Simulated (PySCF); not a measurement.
Mapped SMILES: `[N:1]#[C:2][C:3]([SiH3:4])([SiH3:5])[SiH3:6]`. Each H is labelled by its parent atom.

Computed data (PySCF 2.14.0 with density-fitted response routines): GFN2-xTB structure, shielding tensors at PBE0/pcSseg-1 (GIAO). No relativistic terms, one averaged value for each set of equivalent atoms, gas phase, single conformer.

δ = σ(ref) − σ, references computed at the same level: ¹³C (σ = 186.93 ppm) and ¹H (σ = 31.72 ppm) and ²⁹Si (σ = 349.16 ppm) vs TMS; ¹⁵N (σ = 267.73 ppm) vs NH3.

| atoms | nucleus | count | δ (ppm) |
| --- | --- | --- | --- |
| C2 | ¹³C | 1 | 124.9 |
| Si4/Si5/Si6 | ²⁹Si | 3 | -58.6 |
| C3 | ¹³C | 1 | ? |
| N1 | ¹⁵N | 1 | 289.2 |
| H(Si4)/H(Si5)/H(Si6) | ¹H | 9 | ? |

Q: Complete the table.

A: 
- C3: -19.5 ppm, fully substituted sp3 carbon bonded to 3 Si, α to a nitrile; an electropositive neighbour leaves it electron-rich and shielded
- H(Si4)/H(Si5)/H(Si6): 4.24 ppm, hydrogen on a silicon bonded to C

Shifts are as computed. Against solution values, carbons near 30 ppm lie about +3 ppm off and those near 130 ppm about +5 ppm. Of 1211 compounds with measured shifts, 218 miss one by over three times the rms of a fit or turn the order of signals round; such compounds aren't used in these exercises. Experimental scales use liquid or dissolved standards, which lie at an offset from isolated NH3 (liquid NH3: subtract about 20 ppm). Unscaled 15N shifts of sp2 nitrogen come out 20 to 40 ppm too high even then.

The PBE0/pcSseg-1 NMR shielding run behind this (15 atoms in its input) took 26 s of wall time on one thread of Arm Neoverse V2, with a peak memory of 0.72 GiB. The host was shared with other jobs, which can slow a run.
